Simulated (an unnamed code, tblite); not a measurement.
Two members of one family (Series [CuX4]-), computed with the unnamed code in the gas phase. The two geometries come from different levels. Singlets are spin-restricted. Names give formal oxidation states. A dash marks a value that wasn't run or was left out as unsound. The structures are stationary points that may keep the symmetry of their start. Remarks come from the PBE and PBE0 runs and from stability tests at other levels; not every state was tested. A HOMO above zero means that the electron is unbound at that level and held by the basis, or that self-interaction error raises the level; the energy of removing that electron tells which. HOMO above LUMO (over both spins in singlets and doublets, within one spin in higher multiplets; at PBE or PBE0), or a gap under 0.15 eV within one spin, warns that the state may not be the lowest or that an electron is smeared out.

First: [Cu(OH)4]- (singlet, charge -1, PBE0-D4/def2-SVPD geometry).

```csv
atom,x (Å),y (Å),z (Å)
Cu1,0.000,0.000,0.000
O2,1.120,1.126,-0.905
H3,1.976,0.804,-0.604
O4,-1.444,0.832,-0.751
H5,-1.004,1.495,-1.293
O6,-1.120,-1.126,0.905
H7,-1.976,-0.804,0.604
O8,1.444,-0.832,0.751
H9,1.004,-1.495,1.293
```

```csv
level,HOMO (eV),vertical IE (eV)
PBE-D4/def2-SVPD,-0.98,–
PBE-D4/def2-TZVPD,-0.88,–
r2SCAN-D4/def2-TZVPD,-1.21,4.19
PBE0-D4/def2-SVPD,-2.93,–
PBE0-D4/def2-TZVPD,-2.84,4.83
```

Metal–donor distances: 4 × O 1.83 Å. The relaxed triplet lies at 1.27 eV (PBE-D4/def2-TZVPD) to 1.58 eV (ωB97M-V/def2-TZVPD) from the singlet. Remarks: HOMO above zero (triplet), gap within one spin near zero at PBE or PBE0 (triplet), gap within one spin near zero at PBE or PBE0 (neutral doublet), HOMO above LUMO (neutral doublet).

Second: [Cu(CN)4]- (singlet, charge -1, r2SCAN-D4/def2-SVPD geometry).

Cartesian coordinates in Å:
```
Cu 0.000 0.000 0.000
C 1.204 1.418 -0.270
N 1.953 2.297 -0.437
C 1.246 -1.198 -0.737
N 2.018 -1.944 -1.195
C -1.203 -1.418 0.271
N -1.950 -2.299 0.441
C -1.247 1.199 0.736
N -2.021 1.944 1.192
```

What does the change do? Estimate second minus first.


```
               level  Δ HOMO (eV)  Δ vertical IE (eV)
    PBE-D4/def2-SVPD        -3.40                   –
   PBE-D4/def2-TZVPD        -3.52                   –
r2SCAN-D4/def2-TZVPD        -3.51                2.90
   PBE0-D4/def2-SVPD        -2.88                   –
  PBE0-D4/def2-TZVPD        -2.96                2.68
```

Metal–donor distances: 4 × C 1.88 Å. The relaxed triplet lies at 1.85 eV (BLYP-D4/def2-TZVPD) to 2.08 eV (PBE0-D4/def2-TZVPD) from the singlet. Remarks: gap within one spin near zero at PBE or PBE0 (neutral doublet).

Cost: 45 timed runs behind this (inputs of 9 atoms) took up to 3 min of wall time each (median 5.5 s), on 1 to 4 threads of Arm Neoverse V1 or Intel Xeon 6975P-C. For example: PBE-D4/def2-SVPD single point in the unnamed code (2 runs), 1.4 to 2.1 s each on 4 threads; BLYP-D4/def2-TZVPD single point in the unnamed code (2 runs), 3.8 to 6 s each on 4 threads; PBE-D4/def2-TZVPD single point in the unnamed code (5 runs), 3.1 to 16 s each on 4 threads; PBE0-D4/def2-SVPD relaxation in the unnamed code, 13 s on 4 threads; r2SCAN-D4/def2-TZVPD single point in the unnamed code (6 runs), 4.8 to 35 s each on 4 threads; wB97M-V/def2-TZVPD single point in the unnamed code (2 runs), 15 s to 2 min each on 4 threads. The times give a sense of scale, and aren't a controlled comparison. The hosts were shared, so the times are rough. The unnamed code was a development build.
